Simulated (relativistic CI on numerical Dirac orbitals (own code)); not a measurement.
**Radial parameters of Bk LXXII**

These numbers are calculated, not measured: Dirac-Coulomb-Breit CI, separate exchange-only KLI orbitals for each configuration, QED by a radiative potential, unscaled Slater integrals (own radial code, finite nucleus).

Slater integrals F^k, G^k are unscaled and averaged over j, outside the closed core [Ne]; ζ comes from projecting the Hamiltonian with its Breit term on Σ l·s of the shell.

- 3s2.3p6.3d8: F^2(3d,3d) = 824850, F^4(3d,3d) = 532430, ζ(3d) = 794320 cm⁻¹; <r>(3d) = 0.1235, <r^2>(3d) = 0.0177 (bohr units).
- 3s2.3p5.3d9: ζ(3p) = 6.6786e+06, F^2(3p,3d) = 721100, G^1(3p,3d) = 771940, G^3(3p,3d) = 512280, ζ(3d) = 790140 cm⁻¹; <r>(3p) = 0.1351, <r^2>(3p) = 0.02132, <r>(3d) = 0.1236, <r^2>(3d) = 0.01773 (bohr units).
- 3s2.3p4.3d10: F^2(3p,3p) = 709000, ζ(3p) = 6.6778e+06 cm⁻¹; <r>(3p) = 0.1351, <r^2>(3p) = 0.02134 (bohr units).

Task: Give the Racah parameters of the d shell in 3s2.3p6.3d8.

Result: B = F²/49 − 5F⁴/441 = 10797 cm⁻¹ and C = 35F⁴/441 = 42256 cm⁻¹.

Averages of the first 10 configurations, taken without configuration mixing, which lowers the lowest level and can move excited configurations by several eV; other configurations of the list can lie among them:

```
 Configuration  Parity  States  Average energy above the lowest level (eV)
   3s2.3p6.3d8    even      45                                       206.4
   3s2.3p5.3d9     odd      60                                      1304.9
  3s2.3p4.3d10    even      15                                      2415.1
    3s.3p6.3d9    even      20                                      2507.4
      3p6.3d10    even       1                                      4824.1
   3s.3p5.3d10     odd      12                                      3603.4
3s2.3p6.3d7.4s    even     240                                      3468.4
3s2.3p6.3d7.4p     odd     720                                      3926.2
3s2.3p4.3d9.4s    even     300                                      5652.1
3s2.3p6.3d7.4d    even    1200                                      4346.9
```

The calculation behind this needed 0.67 s of wall time on one thread (processor not recorded).
